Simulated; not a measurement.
Input (SVWN5/def2-TZVP):

Input:
```yaml
crystal:
  periodic: [false, false, false]
  atoms:
    - {symbol: W, position_ang: [-0.00000000, -0.00000000, -0.78549524]}
    - {symbol: Br, position_ang: [0.00000000, 0.00000000, 1.66076136]}
basis:
  gaussian:
    orbitals: def2-TZVP
hamiltonian:
  xc: {name: SVWN5}
magnetization: {spin_polarized: true, initial_magnetization: 5}
relax: {f_tol: 0.003, max_steps: 100}
```

End of the output:

```
the calculation of the forces begins
reference -71769.97889591 eV, -2637.4980769858 hartree; 27, 22 occupied and 61, 66 virtual orbitals, 700 factors
relax step   4: F+E_penalty+E_count = -71769.97886760 eV  Δ(F+E_penalty+E_count) = -5.453e-5 eV  max|allowed force component| = 6.150e-4 eV/Å  Δτ_max = 0.0013 Å  (31 SCF iters, accepted)
integrals: 0.02 GiB planned
700 factors; their error is unknown
mean field: 0.25 GiB planned
mean field evaluation 96: about -71769.9788 eV, gradient 7.3e-2 eV
mean field evaluation 128: about -71768.1386 eV, gradient 8.5e-1 eV
mean field -71769.97886760 eV, -2637.4980759452 hartree, gradient 1.8e-5 eV, S^2 8.760938; 9 other end points of the search recorded, 0 dependent functions left out
the calculation of the forces begins
reference -71769.97889591 eV, -2637.4980769858 hartree; 27, 22 occupied and 61, 66 virtual orbitals, 700 factors
Total energy: -71769.97889591 eV, -2637.4980769858 hartree
Atom 0 at     0.000000    -0.000000    -0.754238 Å, force     0.000000    -0.000000    -0.000615 eV/Å
Atom 1 at    -0.000000     0.000000     1.629504 Å, force     0.000000     0.000000     0.000615 eV/Å
Dipole moment:     0.000000     0.000000    -0.539699 e Å
```

The spin state was set by rule; other spins were not relaxed.
